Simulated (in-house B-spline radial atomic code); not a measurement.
Radial electron density of Ac4+, [Xe] 4f14 5d10 6s2 6p5. Computed with a radial B-spline atomic code at the basis-set limit: scalar-relativistic (X2C) r2SCAN0, spin-polarised, spherical fractional occupations, exact exchange averaged over the configuration, Fermi nucleus of rms radius 5.66974 fm.

One-electron X2C: radii and densities carry no picture-change correction, so inner-shell <1/r> comes out high (for 1s by about 2 % at Z = 33, 5 % at 54, 10 % at 75, 30 % at 118) and <r> low.

Columns: r (bohr), 4πr²n(r) (electrons per bohr), bar.

```
0.000225    5.203 #
 0.00028    6.891 ##
0.000348    9.051 ##
0.000433    11.84 ###
0.000539     15.4 ####
0.000671    19.93 #####
0.000835    25.62 #######
 0.00104    32.73 ########
 0.00129    41.25 ##########
 0.00161    51.77 #############
   0.002    63.82 ################
 0.00249    77.55 ####################
  0.0031     92.3 #######################
 0.00386    107.1 ###########################
  0.0048    120.4 ###############################
 0.00597    130.3 #################################
 0.00743    135.1 ##################################
 0.00925    133.3 ##################################
  0.0115    125.9 ################################
  0.0143    116.5 ##############################
  0.0178    111.3 ############################
  0.0222    117.4 ##############################
  0.0276    136.3 ###################################
  0.0343    160.1 #########################################
  0.0427    173.2 ############################################
  0.0532    164.1 ##########################################
  0.0662    142.7 ####################################
  0.0824      136 ###################################
   0.103    154.2 #######################################
   0.128    164.7 ##########################################
   0.159    138.5 ###################################
   0.198    102.8 ##########################
   0.246    102.6 ##########################
   0.306    116.9 ##############################
   0.381    97.89 #########################
   0.474     59.4 ###############
    0.59    39.16 ##########
   0.734    33.92 #########
   0.913    25.36 ######
    1.14    15.01 ####
    1.41     9.51 ##
    1.76    6.403 ##
    2.19    3.417 #
    2.72    1.171 
    3.39   0.2201 
    4.22  0.02073 
    5.25 0.0008552 
    6.53 1.289e-05
```

On this grid the curve has 4 maxima, near 0.00743, 0.0427, 0.128, 0.306 bohr.

The 6p up radial function P(r) = rR(r), positive near the nucleus:

```tsv
r (bohr)	P
0.000433	0.0009083
0.000671	0.001635
0.00104	0.002991
0.00161	0.005547
0.00249	0.01038
0.00386	0.01951
0.00597	0.03601
0.00925	0.06412
0.0143	0.1055
0.0222	0.1507
0.0343	0.1595
0.0532	0.06385
0.0824	-0.1371
0.128	-0.2054
0.198	0.1072
0.306	0.2965
0.474	-0.2155
0.734	-0.4139
1.14	0.4056
1.76	0.8796
2.72	0.4484
4.22	0.06205
6.53	0.001533
```

Time and hardware: the calculation behind this needed 1.5 s on one thread (processor not recorded).
